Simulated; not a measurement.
`O[SiH2]C=S` + H₂Se → `S=C[SiH2][SeH]` + H₂O  (ligand exchange at the Si–O bond)

Gas-phase electronic energies from the program, PBE0-D4/def2-TZVP geometries. CBS: MP2 limit from def2 TZ/QZ plus the TZ coupled-cluster correction, frozen cores. This one scheme is used for every species. Functionals use def2-TZVPP. B3LYP here is the variant with VWN-RPA as its local correlation; programs differ in this. For Se outer-core shells are correlated without core-valence functions, which leaves a few kJ/mol of doubt a bond. Scalar relativity is left out up to krypton. One conformer a species, not always the lowest.

`O[SiH2]C=S`:

Cartesian coordinates in Å:
```
O 0.740 1.557 0.015
Si 0.355 0.145 -0.710
C -0.634 -0.880 0.526
S -0.944 -0.294 1.997
H 0.401 1.608 0.920
H 1.569 -0.623 -1.093
H -0.482 0.360 -1.919
H -1.006 -1.874 0.265
```

H₂Se:

```xyz
3

Se    0.242   -0.302   -0.564
H    -0.761   -0.664    0.443
H     0.518    0.965    0.121
```

`S=C[SiH2][SeH]`:

```xyz
8

S    -0.136   -2.117   -1.709
C     0.193   -1.276   -0.375
Si   -0.597    0.384    0.001
Se    1.003    2.010    0.090
H     0.920   -1.674    0.340
H    -1.296    0.307    1.311
H    -1.515    0.747   -1.099
H     1.427    1.620    1.441
```

H₂O:

```xyz
3

O     0.078    0.282   -0.257
H    -0.055    0.374    0.689
H    -0.023   -0.656   -0.432
```

Is it downhill or uphill in electronic energy at CCSD(T)/CBS, and by how much? (An estimate is asked.)

The program gave: Uphill: ΔE = +32.1 kJ/mol.

What do these levels give: PBE-D4, PBE0-D4, B3LYP-D4, ωB97X-V, PBE, PBE0, B3LYP, HF/def2-TZVPP, SCS-MP2/def2-TZVPP, CCSD/def2-TZVPP, HF/CBS(def2), CCSD/CBS(def2)? (An estimate is asked.)

The program gave: PBE-D4 28.1, PBE0-D4 29.3, B3LYP-D4 38.9, ωB97X-V 40.9, PBE 31.0, PBE0 32.2, B3LYP 43.8, HF/def2-TZVPP 50.7, SCS-MP2/def2-TZVPP 38.1, CCSD/def2-TZVPP 40.1, HF/CBS(def2) 51.4, CCSD/CBS(def2) 34.0 kJ/mol.

Largest T1 diagnostic among the species: 0.015.

The D4 term adds −4.9 kJ/mol with B3LYP and −2.9 kJ/mol with PBE0; it sums over pairs of atoms, weighted by their polarisabilities, and B3LYP, whose exchange is more repulsive, gets the larger term. In def2-TZVPP, CCSD(T) changes the Hartree–Fock value by −12.5 kJ/mol (the triples alone add −1.9 kJ/mol) and MP2 changes it by −17.6 kJ/mol.

Wall-clock times of runs on species here (3 to 8 atoms): PBE-D4/def2-TZVPP single point (4 runs), 0.25 to 3.7 s each; PBE0-D4/def2-TZVPP single point (4 runs), 0.2 to 3.6 s each; B3LYP-D4/def2-TZVPP single point (4 runs), 0.25 to 6 s each; wB97X-V/def2-TZVPP single point (4 runs), 0.5 to 11 s each; PBE0-D4/def2-TZVP relaxation (4 runs), 0.8 s to 2.6 min each; CCSD(T)/def2-TZVPP single point (4 runs), 0.3 to 98 s each. They ran on 2 to 4 threads of AMD EPYC 7R13 or Arm Neoverse V1 (where recorded). Some hosts were shared, and the program was a development build.
